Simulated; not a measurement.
Program: an electronic-structure code.

Input file:

```yaml
crystal:
  periodic: [false, false, false]
  atoms:
    - { symbol: Zn, position_ang: [0.008405, -0.013297, -0.207055] }
    - { symbol: Cl, position_ang: [0.018476, -0.02923, 1.943929] }
    - { symbol: C, position_ang: [-0.00087, 0.001377, -2.189961] }
    - { symbol: H, position_ang: [0.270119, -0.978461, -2.589347] }
    - { symbol: H, position_ang: [-0.990187, 0.259334, -2.574335] }
    - { symbol: H, position_ang: [0.711989, 0.73191, -2.578787] }
    - { symbol: H, position_ang: [-0.017931, 0.028367, 5.814055] }
magnetization:
  spin_polarized: true
  initial_magnetization: 1
basis:
  gaussian: { orbitals: def2-SVP }
hamiltonian:
  xc: hf
neb:
  order_check: false
  images: 2
  f_tol: 0.05
  max_iterations: 8
  climbing: true
  final_atoms:
    - { symbol: H, position_ang: [0.00239222, -0.0037831, 5.89993868] }
    - { symbol: H, position_ang: [0.72023308, 0.73332281, -3.14357348] }
    - { symbol: H, position_ang: [-0.99519203, 0.2570872, -3.14350195] }
    - { symbol: H, position_ang: [0.27495267, -0.99039708, -3.14374601] }
    - { symbol: C, position_ang: [2.59e-05, -3.978e-05, -2.77168615] }
    - { symbol: Cl, position_ang: [-0.0025871, 0.0040885, 4.62840306] }
    - { symbol: Zn, position_ang: [0.00017625, -0.00027856, -0.70733516] }
  initial_path: idpp
```

Launched with:

```bash
$ dft run input.yaml --threads 2 --pin off --max-ram 3072MiB --backend cpu --events-out ev --progress --plain --runs-dir out
```

Problem. What happens when this is run?

Solution. The input was rejected before any iteration.

```
Error: 6 input errors — fix all and re-run
  1. invalid value for `neb.final_atoms`: atom 0 is H but atom 0 of crystal.atoms is Zn — the final endpoint must list the same atoms in the same order
  2. invalid value for `neb.final_atoms`: atom 1 is H but atom 1 of crystal.atoms is Cl — the final endpoint must list the same atoms in the same order
  3. invalid value for `neb.final_atoms`: atom 2 is H but atom 2 of crystal.atoms is C — the final endpoint must list the same atoms in the same order
  4. invalid value for `neb.final_atoms`: atom 4 is C but atom 4 of crystal.atoms is H — the final endpoint must list the same atoms in the same order
  5. invalid value for `neb.final_atoms`: atom 5 is Cl but atom 5 of crystal.atoms is H — the final endpoint must list the same atoms in the same order
  6. invalid value for `neb.final_atoms`: atom 6 is Zn but atom 6 of crystal.atoms is H — the final endpoint must list the same atoms in the same order
```

Time and hardware: the run behind this (7 atoms in its input) lasted 0.02 s of wall time on 2 threads of Arm Neoverse V1. The host was shared, and the program was a development build.
